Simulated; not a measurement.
Reactions of BFH₄OSn, SMILES `[BH2][SnH]([OH])[F]`.

Calculated with an electronic-structure code (gas phase, PBE0-D4/def2-TZVP geometries, no zero-point term in ΔE). CBS: MP2 limit from def2 TZ/QZ plus the TZ coupled-cluster correction, frozen cores. This one scheme is used for every species. DFT in def2-TZVPP. def2 core potentials past Kr. For Sn outer-core shells are correlated without core-valence functions, which leaves a few kJ/mol of doubt a bond. Each species was taken in one conformer, which may not be the lowest.

```csv
reaction,ωB97X-V (kJ/mol)
`[BH2][SnH]([OH])[F]` + CH₄ → `[CH3][SnH]([OH])[F]` + BH₃,10
`[BH2][SnH]([OH])[F]` + `O[SiH2]F` → `B[SiH](O)F` + `[OH][SnH2][F]`,22
`[BH2][SnH]([OH])[F]` + NH₃ → `[NH2][SnH]([OH])[F]` + BH₃,-10
`[BH2][SnH]([OH])[F]` + `CNC` → `C[N](C)[SnH]([OH])[F]` + BH₃,-2
`[BH2][SnH]([OH])[F]` + H₂O → `[BH2][SnH]([OH])[OH]` + H–F,47
`[BH2][SnH]([OH])[F]` + `C[O][AlH][NH2]` → `B[NH][AlH][O]C` + `[OH][SnH2][F]`,-131
`[BH2][SnH]([OH])[F]` + H₂ → `[OH][SnH2][F]` + BH₃,-23
```

(1) Give the CCSD(T)/CBS values in the same order. (Estimate.)

Largest T1 diagnostic: 0.014, for `[OH][SnH2][F]`.

## Answers

(1) The calculation gave: 7, 29, -10, -9, 41, -129, -17 kJ/mol.

Wall-clock times of runs on species here: PBE0-D4/def2-TZVP vibrational analysis (13 runs), 0.15 s to 2 min each. They ran on 2 to 4 threads of various AMD EPYC and Arm Neoverse processors (where recorded). Some shared hosts; development build.
